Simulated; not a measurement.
Ionisation of neutral nobelium, [Rn] 5f14 7s2, to [Rn] 5f14 7s1 as the strength of local exchange is varied. Method: scalar-relativistic Kohn-Sham, Slater X-alpha exchange (alpha = 2/3 is LDA exchange), no correlation, spin-polarised, spherical densities, finite nucleus; Fermi nuclear charge, rms radius 5.9 fm (estimated from 0.836 A^(1/3) + 0.57 fm); computed with a radial shooting solver on a logarithmic mesh with Libxc functionals.

alpha	E(No) (hartree)	exchange (hartree)	IE (eV)	-e of the level emptied (eV)	<r> of it (bohr)
0.619	-36473.9638	-503.7648	5.640	3.228 (7s)	3.875
0.667	-36513.4461	-543.4641	5.865	3.457 (7s)	3.821
0.734	-36568.6341	-599.0288	6.188	3.789 (7s)	3.747
0.82	-36639.6041	-670.6084	6.616	4.234 (7s)	3.657
0.933	-36733.0797	-765.1001	7.203	4.852 (7s)	3.546
1.013	-36799.4110	-832.2983	7.635	5.310 (7s)	3.473
1.03	-36813.5227	-846.6100	7.728	5.410 (7s)	3.458

NIST Atomic Spectra Database: 6.626 eV (measured). The Delta-SCF value meets it near alpha = 0.82.

Beside tabulated values, note that scalar-relativistic runs lack spin-orbit coupling.

Time and hardware: 14 timed runs behind this needed 0.43 to 0.51 s of wall time each (median 0.46 s), on one thread (processor not recorded).
